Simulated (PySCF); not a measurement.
Static response to an electric field

Species: C₆H₅ClSSi.
SMILES with atom numbers: `[CH:1]#[C:2]/[CH:3]=[CH:4]/[S:5][Si@H:6]([Cl:7])[C:8]#[CH:9]` (hydrogens: H10 on C1; H11 on C3; H12 on C4; H13 on Si6; H14 on C9)

Structure used (GFN2-xTB), in Å, numbered top down from 1:
```xyz
14
C6H5ClSSi angstrom
C      3.7975    0.7921    0.8209
C      2.9445    0.1939    0.2216
C      1.9641   -0.5200   -0.4891
C      0.6659   -0.2192   -0.4198
S     -0.5448   -1.1208   -1.3167
Si    -2.3550   -0.0318   -0.8256
Cl    -2.1587    1.9276   -1.2718
C     -2.6064   -0.1921    0.9976
C     -2.6945   -0.3051    2.1919
H      4.5421    1.3140    1.3436
H      2.3086   -1.3375   -1.1078
H      0.3014    0.5927    0.1901
H     -3.3760   -0.6935   -1.6126
H     -2.7894   -0.4008    3.2356
```

Level: wB97X-D/def2-SVPD (PySCF), static field, nuclei fixed, core orbitals frozen in the response. The polarisability tensor in these axes (au):

```
x   175.75   8.95  13.40
y     8.95 105.92   5.02
z    13.40   5.02 121.28
```

Question: Diagonalise the tensor; give its mean and Δα, where Δα² is half the sum of the squared differences of the eigenvalues.

Answer: Principal values 104.05, 118.73 and 180.18 au; mean 134.32 au = 19.90 Å³ = 22.15 × 10⁻⁴⁰ C²·m²/J; Δα = 69.96 au (52 % of the mean).

Question: What is the dipole moment, and where does it point?

Answer: (-1.02, -0.19, 1.36) D, 1.71 D in size, pointing from the negative to the positive side. Measured along this direction, the outermost atoms are H11 at the negative end and H14 at the positive end.

Question: In TDDFT the mean static polarisability is Σ f/ω² over all singlet excitations (ω in hartree). How much of it do the 8 lowest give? Their energies (eV) and oscillator strengths: 4.91, 0.3792; 5.13, 0.1870; 5.54, 0.0004; 5.64, 0.0123; 5.84, 0.0059; 6.09, 0.0014; 6.28, 0.0009; 6.31, 0.0080.

Answer: They add up to 17.51 au, 13.0 % of the 134.32 au; the largest single term is 11.63 au, from the state at 4.91 eV. Terms in order: 11.63, 5.27, 0.01, 0.29, 0.13, 0.03, 0.02, 0.15 au. Higher excitations give the rest. The strengths listed sum to 0.595.

Question: Orientational against electronic polarisability at 400 K (dilute gas, rigid molecules)?

Answer: In Gaussian units μ²/3kT = 17.64 Å³ against 19.90 Å³, a ratio of 0.89; the Debye molar polarisation (4π/3)N_A(α + μ²/3kT) is 94.7 cm³/mol, leaving out the vibrational part.

Question: Estimate the molar refractivity from the static electronic polarisability.

Answer: Lorentz–Lorenz: R = (4π/3)N_A α = 2.5225 cm³/(mol·Å³) × 19.90 Å³ = 50.2 cm³/mol, in the limit of long wavelengths.

Question: Find the Langevin capture rate constant for H3+ (3.023 u) meeting this molecule (171.957 u), k = 2.342 × 10⁻⁹ cm³/s × √(α in Å³ / reduced mass in u).

Answer: The reduced mass is 2.97 u, so k = 6.06 × 10⁻⁹ cm³/s. The formula leaves out the permanent dipole, which adds to the capture rate.

Question: What would n − 1 = 2πNα be for an ideal gas of these molecules at 350 K and 1 atm, electronic part alone?

Answer: N = p/kT = 2.0968 × 10¹⁹ cm⁻³, so n − 1 = 2π × N × 19.90 × 10⁻²⁴ cm³ = 2622 × 10⁻⁶ at long wavelengths.

The structure is a single GFN2-xTB conformer in the gas phase; no vibrational or solvent corrections.

Timing: the TDDFT wB97X-D/def2-SVPD run behind this (14 atoms in its input) took 71 s of wall time on one thread of Arm Neoverse V2, with a peak memory of 1.1 GiB. The host was shared with other jobs, which can slow a run.
